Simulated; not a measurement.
C4H6O2Zn, SMILES `[CH3][Zn-]1[O]C=CC=[O+]1`. Total charge 0; spin multiplicity 1.

```xyz
13

C    -2.3378    1.2400   -1.2962
Zn   -0.7964    0.4201   -0.4406
O     0.9987    1.0804    0.0355
C     1.8843    0.3838    0.6004
C     1.7880   -0.9485    0.9933
C     0.6497   -1.7288    0.8087
O    -0.4390   -1.3796    0.2781
H    -2.4282    2.2895   -1.0094
H    -3.2586    0.7234   -1.0197
H    -2.2380    1.1958   -2.3832
H     2.8360    0.8953    0.8011
H     2.6463   -1.4031    1.4696
H     0.6949   -2.7682    1.1624
```

Question: List the harmonic frequencies (cm⁻¹, unscaled) at PBE0-D4/def2-TZVP. (Best estimate.)

Answer: the program gave: 5, 74, 79, 162, 222, 275, 324, 394, 427, 527, 569, 691, 703, 802, 933, 1013, 1028, 1058, 1156, 1198, 1383, 1422, 1452, 1453, 1524, 1555, 1698, 3041, 3041, 3054, 3136, 3145, 3228.

Wall-clock times of runs on this molecule (13 atoms): PBE0-D4/def2-TZVP relaxation, 32 s; PBE0-D4/def2-TZVP vibrational analysis, 4.5 min. They ran on 8 threads of Arm Neoverse V1. The hosts were shared, so the times are rough. The program was a development build.
